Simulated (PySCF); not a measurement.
Compound: C5H8N2Si.
InChI=1S/C5H8N2Si/c1-6-8-7-4-2-3-5-7/h2-5H,1,8H2

Method: PySCF 2.14.0, density-fitted response routines, TDDFT PBE0/def2-SVPD, vertical, gas phase, core orbitals frozen in the response. The structure is a single GFN2-xTB conformer in the gas phase; no vibrational or solvent corrections. Torsions of this conformer, `[CH2:1]=[N:2][SiH2:3][n:4]1[cH:5][cH:6][cH:7][cH:8]1`: C1–N2–Si3–N4 128°, N2–Si3–N4–C5 47°.

Computed singlets:

```tsv
state	E (eV)	f
S1	3.96	0.0014
S2	4.11	0.0010
S3	4.96	0.013
S4	5.50	0.0035
S5	5.85	0.0056
S6	6.18	0.013
S7	6.33	0.047
S8	6.34	0.128
```

Task: How much of the mean static polarisability do these states give, one by one?

Result: Each state adds f / ΔE² (ΔE in hartree, 27.2114 eV).

```tsv
state	f/ΔE² (au)	running sum (au)	running share of α (%)
S1	0.07	0.07	0.1
S2	0.04	0.11	0.1
S3	0.38	0.50	0.5
S4	0.09	0.58	0.6
S5	0.12	0.70	0.7
S6	0.26	0.96	1.0
S7	0.88	1.84	1.9
S8	2.35	4.18	4.3
```

The full response gives 96.38 au (14.28 Å³), so 92.2 au comes from the higher roots of the same equations.

Task: By how much does the contribution of these states grow at 632.8 nm?

Result: With ω = 0.0720 hartree each state's term in the mean polarisability goes from f / ΔE² to f / (ΔE² − ω²); the sum over all 8 states goes from 4.18 to 4.69 au, a rise of 0.50 au.

The largest single term belongs to S8, which also has the largest f.

A one-level model with all 42 active electrons at a single energy would need ΔE = √(N/α) = 18.0 eV to give this α, against S1 at 3.96 eV.

Timing: the TDDFT PBE0/def2-SVPD run behind this (16 atoms in its input) needed 83 s of wall time on one thread of Arm Neoverse N1, with a peak memory of 0.92 GiB. The host was shared with other jobs.
